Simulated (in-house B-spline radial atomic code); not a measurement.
Whole-atom quantities along the 4-electron series, configuration [He] 2s2. Computed with a radial B-spline atomic code at the basis-set limit: non-relativistic Hartree-Fock, average of the configuration, point nuclei.

This level leaves out relativity, spin-orbit splitting included, which matters for heavy ions.

| ion | Z | E/Z² (Eh) | Σ<r²> (bohr²) | n(0)/Z³ (bohr⁻³) | Lamb diamagnetic shielding (ppm) | repulsion over attraction |
| --- | --- | --- | --- | --- | --- | --- |
| Pt74+ | 78 | -1.23 | 0.015358 | 0.70646 | 3433.45 | 0.0080147 |
| Au75+ | 79 | -1.2302 | 0.014965 | 0.70658 | 3477.83 | 0.0079138 |
| Hg76+ | 80 | -1.2305 | 0.014586 | 0.7067 | 3522.2 | 0.0078154 |
| Tl77+ | 81 | -1.2307 | 0.014222 | 0.70682 | 3566.58 | 0.0077194 |
| Pb78+ | 82 | -1.231 | 0.013871 | 0.70693 | 3610.96 | 0.0076257 |
| Bi79+ | 83 | -1.2312 | 0.013533 | 0.70704 | 3655.33 | 0.0075343 |
| Po80+ | 84 | -1.2314 | 0.013207 | 0.70715 | 3699.71 | 0.0074451 |
| At81+ | 85 | -1.2316 | 0.012893 | 0.70726 | 3744.08 | 0.0073579 |
| Rn82+ | 86 | -1.2318 | 0.012589 | 0.70736 | 3788.46 | 0.0072727 |
| Fr83+ | 87 | -1.232 | 0.012297 | 0.70746 | 3832.84 | 0.0071895 |
| Ra84+ | 88 | -1.2323 | 0.012014 | 0.70756 | 3877.21 | 0.0071082 |
| Ac85+ | 89 | -1.2325 | 0.011741 | 0.70766 | 3921.59 | 0.0070287 |
| Th86+ | 90 | -1.2326 | 0.011478 | 0.70775 | 3965.97 | 0.006951 |
| Pa87+ | 91 | -1.2328 | 0.011223 | 0.70784 | 4010.34 | 0.0068749 |

Problem. With what power of Z does the column «Σ<r²> (bohr²)» change over this range?

Solution. A fit of the logarithm of its size against log Z from Z = 78 to 91 has slope -2.04. Unscreened non-relativistic hydrogenic orbitals would give -2.

Cost: 14 timed runs behind this took 0.01 to 0.02 s of wall time each (median 0.02 s), on one thread (processor not recorded).
